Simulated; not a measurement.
Values are calculated unless marked as measured or tabulated.
U1.9+, configuration [Xe] 4f14 5d10 5f3 6s1.1 6p6 7s2 (fractional occupations, a model configuration). Code: a radial shooting solver on a logarithmic mesh with Libxc functionals. Model: Dirac Kohn-Sham, PBEsol, spin-unpolarised, spherical densities, point nucleus; open shells are shared between the two j in proportion to 2j + 1.

Radial electron density D(r) = 4 pi r^2 rho(r):

| r (bohr) | D(r) (e/bohr) |
|---|---|
| 0.002237 | 60.98 |
| 0.002625 | 71.92 |
| 0.003056 | 83.18 |
| 0.003587 | 95.59 |
| 0.004175 | 107.4 |
| 0.0049 | 119.3 |
| 0.005704 | 129.1 |
| 0.006694 | 137.1 |
| 0.007793 | 141.6 |
| 0.009145 | 142.7 |
| 0.01073 | 140.0 |
| 0.01249 | 135.0 |
| 0.01466 | 129.0 |
| 0.01707 | 125.3 |
| 0.02003 | 126.3 |
| 0.02332 | 133.5 |
| 0.02736 | 147.1 |
| 0.03186 | 162.4 |
| 0.03738 | 174.9 |
| 0.04387 | 177.7 |
| 0.05107 | 169.8 |
| 0.05993 | 155.1 |
| 0.06977 | 144.7 |
| 0.08188 | 146.4 |
| 0.09532 | 159.3 |
| 0.1119 | 171.9 |
| 0.1302 | 168.2 |
| 0.1528 | 144.6 |
| 0.1793 | 116.8 |
| 0.2088 | 106.1 |
| 0.245 | 114.7 |
| 0.2852 | 124.3 |
| 0.3347 | 115.6 |
| 0.3896 | 89.64 |
| 0.4572 | 60.86 |
| 0.5323 | 45.27 |
| 0.6247 | 39.91 |
| 0.733 | 36.21 |
| 0.8534 | 29.53 |
| 1.001 | 21.25 |
| 1.166 | 15.24 |
| 1.368 | 11.31 |
| 1.593 | 8.598 |
| 1.869 | 5.969 |
| 2.176 | 3.848 |
| 2.553 | 2.344 |
| 2.996 | 1.497 |
| 3.488 | 0.9896 |
| 4.094 | 0.5659 |
| 4.766 | 0.2658 |
| 5.593 | 0.08952 |
| 6.511 | 0.02305 |
| 7.64 | 0.003692 |
| 8.895 | 0.0004185 |

D(r) has 4 maxima, at r = 0.00879, 0.0421, 0.117, 0.292 bohr, and minima at 0.0181, 0.0744, 0.209 bohr, inside which lie 2.07, 10.92, 30.17 electrons.

Cost: the run behind this took 0.14 s (wall time) on one thread (processor not recorded).
